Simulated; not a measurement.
Calculated with an electronic-structure code (gas phase, PBE0-D4/def2-TZVP geometries, no zero-point term in ΔE). CBS: MP2 limit from def2 TZ/QZ plus the TZ coupled-cluster correction, frozen cores. DFT in def2-TZVPP. B3LYP here is the variant with VWN-RPA as its local correlation; programs differ in this. Elements past krypton have def2 core potentials. For Sn outer-core shells are correlated without core-valence functions, which leaves a few kJ/mol of doubt a bond. One conformer a species, not always the lowest.

Consider the redistribution: `C=C(F)[SiH](O)F` + `C=[N][SnH2][CH3]` → `C=N[SiH](O)F` + `C=[C](F)[SnH2][CH3]`.

```
             level  ΔE (kJ/mol)  difference from CCSD(T)/CBS
            PBE-D4        -36.0                          6.0
           ωB97X-V        -41.6                          0.4
            B2PLYP        -40.3                          1.7
              PBE0        -40.5                          1.5
             B3LYP        -39.4                          2.6
     HF/def2-TZVPP        -46.6                         -4.6
SCS-MP2/def2-TZVPP        -41.5                          0.5
    MP2/def2-QZVPP        -42.9                         -0.9
     MP2/CBS(def2)        -42.9                         -0.9
    CCSD/CBS(def2)        -43.4                         -1.4
       CCSD(T)/CBS        -42.0                            0
```

Largest T1 diagnostic among the species: 0.013.

In def2-TZVPP, CCSD(T) changes the Hartree–Fock value by +4.5 kJ/mol (the triples alone add +1.4 kJ/mol) and MP2 changes it by +3.7 kJ/mol. From PBE to PBE0 (25 % exact exchange), in def2-TZVPP and without D4, ΔE moves by −4.6 kJ/mol.

CCSD(T)/CBS has its own doubt, a few kJ/mol and more with outer-core shells, so smaller differences from it don't rank the levels.

Wall-clock times of runs on species here (9 to 12 atoms): PBE-D4/def2-TZVPP single point (4 runs), 2 to 6 s each; PBE0-D4/def2-TZVPP single point (4 runs), 2.4 to 7 s each; wB97X-V/def2-TZVPP single point (4 runs), 6.5 to 17 s each; PBE0-D4/def2-TZVP relaxation (4 runs), 22 s to 6.6 min each; CCSD(T)/def2-TZVPP single point (4 runs), 2.7 to 9.9 min each; PBE0-D4/def2-TZVP vibrational analysis (2 runs), 2.7 to 5.1 min each. They ran on 2 to 4 threads of various AMD EPYC, Arm Neoverse and Intel Xeon processors. The hosts were shared, and the program was a development build.
